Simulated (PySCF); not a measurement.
Al(OH)3(NH3) (AlH6NO3), SMILES N.[OH][Al]([OH])[OH] (of its parts, which are bonded in the computed structure), neutral, multiplicity 1.

Geometry: PBE-D3(BJ)/def2-SVP. The values are those of a single conformer.

Method: PBE-D3(BJ)/def2-SVP (PySCF).

Frequencies are harmonic and unscaled.

Modes within 1.5 cm⁻¹ of each other (mostly degenerate sets) share a row, with their intensities summed.

| mode | ν (cm⁻¹) | IR (km/mol) | Raman (Å⁴/amu) | depolarisation | moving atoms (share of kinetic energy) |
|---|---|---|---|---|---|
| 1–2 | 39 | 61.2 | 0.2 | 0.75 | O 51 %, H 33 %, N 15 % |
| 3 | 161 | 0.2 | 0.1 | 0.55 | H 98 % |
| 4–5 | 174 | 111.3 | 1.8 | 0.75 | H 61 %, O 22 %, Al 11 % |
| 6 | 226 | 181.9 | 0.1 | 0.03 | H 42 %, O 35 %, N 15 % |
| 7–8 | 243 | 16.9 | 3.8 | 0.75 | O 48 %, H 43 % |
| 9 | 296 | 9.1 | 1.6 | 0.66 | H 69 %, Al 14 %, O 11 % |
| 10 | 468 | 37.4 | 1.7 | 0.00 | N 42 %, Al 36 %, H 20 % |
| 11–12 | 587 | 28.0 | 2.0 | 0.75 | H 72 %, N 15 %, O 12 % |
| 13 | 608 | 0.1 | 7.0 | 0.00 | O 66 %, H 34 % |
| 14–15 | 628 | 434.7 | 5.2 | 0.75 | H 78 %, O 17 % |
| 16 | 684 | 60.9 | 3.4 | 0.09 | H 48 %, O 38 %, Al 14 % |
| 17–18 | 854 | 301.3 | 1.8 | 0.75 | Al 50 %, O 40 %, H 9 % |
| 19 | 1110 | 228.4 | 0.6 | 0.11 | H 80 %, N 19 % |
| 20–21 | 1565 | 43.1 | 16.0 | 0.75 | H 95 % |
| 22 | 3386 | 9.8 | 106.7 | 0.00 | H 98 % |
| 23–24 | 3522 | 104.3 | 76.9 | 0.75 | H 92 %, N 8 % |
| 25–27 | 3815 | 114.5 | 314.8 | 0.75 | H 94 % |
